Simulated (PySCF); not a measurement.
# Telling isomers of C₆H₉NO₂Si apart by NMR

Computed data (PySCF 2.14): GIAO PBE0/pcSseg-1 shieldings, geometry: GFN2-xTB. One computed conformer, equivalent nuclei averaged, no solvent, non-relativistic.

Scale: ¹H (σref 31.72) and ¹³C (σref 186.93) against TMS (reference shieldings calculated alike). Where no couplings were computed, multiplicities follow the n + 1 count of equivalent neighbours, and m marks all less simple cases (inequivalent or close neighbours, rings, F or P nearby). Shifts are as computed. Against solution values, carbons near 30 ppm lie about +3 ppm off and those near 130 ppm about +5 ppm. Of 1211 compounds with measured shifts, 218 miss one by over three times the rms of a fit or turn the order of signals round; such compounds aren't used in these exercises.

(1) Tabulate the signals of `CC(=O)O[Si@H]1C[C@@H](C#N)C1`, `C/N=C/[C@@H]([SiH3])C(=C=O)C=O` and their relative energies.

(2) What is the quickest way to tell CC(=O)O[Si@H]1C[C@@H](C#N)C1 from C/N=C/[C@@H]([SiH3])C(=C=O)C=O?

Results:

(1) 
| SMILES | carbon types | δC | δH | E rel. (kcal/mol) |
| --- | --- | --- | --- | --- |
| CC(=O)O[Si@H]1C[C@@H](C#N)C1 | 2×C 1×CH 2×CH2 1×CH3 | 177.7, 128.6, 28.5, 23.6, 15.1 | 5.58 (m, 1H), 2.59 (m, 1H), 2.23 (s, 3H), 2.17 (m, 2H), 2.05 (m, 2H) | 0.0 |
| C/N=C/[C@@H]([SiH3])C(=C=O)C=O | 2×C 3×CH 1×CH3 | 199.6, 187.9, 166.1, 50.8, 50.1, 33.6 | 9.62 (s, 1H), 7.55 (d, 1H), 4.35 (d, 3H), 3.59 (s, 3H), 3.02 (m, 1H) | 62.4 |

Energies are electronic energies at PBE0/pcSseg-1 on these geometries, without zero-point or thermal terms, each for the one conformer computed, which needn't be the lowest.

(2) Count the carbon signals: 5 against 6. The first has a nitrile carbon (C) at 128.6 ppm, the second an aldehyde carbonyl carbon (CH) at 187.9 ppm. Their most deshielded carbons lie at 177.7 and 199.6 ppm. In the proton spectra the most deshielded non-exchanging signals are 5.58 (m, 1H) and 9.62 (s, 1H).

Run times: of two timed runs behind this (PBE0/pcSseg-1 NMR shielding; inputs of 19 atoms), the shorter took 88 s of wall time and the longer 89 s, on one thread of Arm Neoverse N1 or Intel Xeon Platinum 8259CL. The hosts were shared, so the times are rough.
